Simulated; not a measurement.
`O=C=[N][Zr]([F])([F])[N]=C=O`. Total charge 0; spin multiplicity 1. Zr: def2 effective core potential.

```xyz
9

O    -1.354    1.814   -3.178
C    -1.183    1.242   -2.183
N    -1.005    0.648   -1.150
Zr   -0.721   -0.352    0.587
F    -1.539    0.594    2.006
F    -1.493   -2.074    0.462
N     1.266   -0.521    0.939
C     2.446   -0.626    1.155
O     3.583   -0.726    1.363
```

Q: What are the harmonic wavenumbers in cm⁻¹ at PBE0-D4/def2-TZVP (finite differences of forces, unscaled)? (Best estimate.)

A: Computed: 28, 42, 53, 64, 165, 167, 168, 175, 179, 416, 443, 654, 654, 656, 656, 675, 684, 1466, 1475, 2336, 2377.

Q: Is this a minimum?

A: Yes, all 21 modes are real.

Q: Give the ideal-gas thermochemistry at 298.15 K and 1 bar (rigid rotor, harmonic oscillator; point group C2v, symmetry number 2).

A: Zero-point energy 80.9 kJ/mol; H(298) − E = 111.2 kJ/mol; entropy 450.7 J/(mol·K), of which translation 175.7, rotation 123.7, vibration 151.3; G(298) − E = -23.2 kJ/mol. Modes under 100 cm⁻¹ are hindered rotations or soft bends, so the harmonic entropy is rough.

Q: And at 400, 500, 600, 800 and 1000 K?

A: 
| T (K) | H − E (kJ/mol) | S (J/mol/K) | G − E (kJ/mol) |
| --- | --- | --- | --- |
| 400 | 126.3 | 494.2 | -71.4 |
| 500 | 142.3 | 529.8 | -122.6 |
| 600 | 159.1 | 560.4 | -177.2 |
| 800 | 194.5 | 611.3 | -294.5 |
| 1000 | 231.6 | 652.7 | -421.1 |

Wall-clock times of runs on this molecule (9 atoms): PBE0-D4/def2-TZVP relaxation, 90 s; PBE0-D4/def2-TZVP vibrational analysis, 4.8 min. They ran on 4 threads of Arm Neoverse V1. The hosts were shared, and the program was a development build.
